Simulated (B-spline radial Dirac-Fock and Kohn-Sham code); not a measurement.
**Form factor and incoherent scattering function of Hg⁷⁺**

System: mercury as Hg⁷⁺ in the configuration [Xe] 4f14 5d5.

Input of the calculation (task.json; shells as n, l, electrons):

```json
{"items": [{
  "Z": 80,
  "q": 7,
  "cfg": [[1, 0, 2], [2, 0, 2], [2, 1, 6], [3, 0, 2], [3, 1, 6], [3, 2, 10], [4, 0, 2], [4, 1, 6], [4, 2, 10], [4, 3, 14], [5, 0, 2], [5, 1, 6], [5, 2, 5]],
  "A": 202,
  "rrms": 5.4648,
  "do": ["scatter"],
  "s": [0.0, 0.09, 0.11, 0.13, 0.16, 0.19, 0.23, 0.28, 0.34, 0.42, 0.51, 0.61, 0.74, 0.9, 1.1, 1.33, 1.61, 1.96, 2.37, 2.88, 3.49, 4.24, 5.14],
  "pz": [0, 0.1, 0.2, 0.3, 0.4, 0.5, 0.6, 0.8, 1.0, 1.2, 1.4, 1.6, 1.8, 2.0, 2.5, 3.0, 4.0, 5.0, 7.0, 10.0, 15.0, 20.0, 30.0, 40.0, 60.0, 100.0],
  "hv_scatter": [1000, 2000, 5000, 20000, 30000, 100000, 500000, 1000000]
}]}
```

Launch: `python xray_run.py task.json out`

Method: Dirac-Fock orbitals of the configuration average with a finite nucleus. Computed with a radial B-spline solver. f₀ is the Fourier transform of the spherical electron density, S the Waller-Hartree incoherent function, and s = sin θ/λ.

```tsv
s (Å⁻¹)	f₀	S
0	73.000	0.000
0.09	71.518	1.356
0.11	70.815	1.971
0.13	69.996	2.668
0.16	68.573	3.826
0.19	66.957	5.075
0.23	64.579	6.801
0.28	61.389	8.964
0.34	57.472	11.486
0.42	52.449	14.703
0.51	47.370	18.141
0.61	42.523	21.683
0.74	37.263	25.716
0.9	31.925	29.832
1.1	26.518	34.144
1.33	21.819	38.464
1.61	18.012	43.083
1.96	15.193	48.007
2.37	12.984	52.507
2.88	10.574	56.464
3.49	8.108	59.734
4.24	6.135	62.600
5.14	4.957	65.061
```

f₀ starts at the number of electrons, 73, and has fallen to half at s ≈ 0.76 Å⁻¹. The sum of ⟨r²⟩ over the electrons is 25.50 bohr².
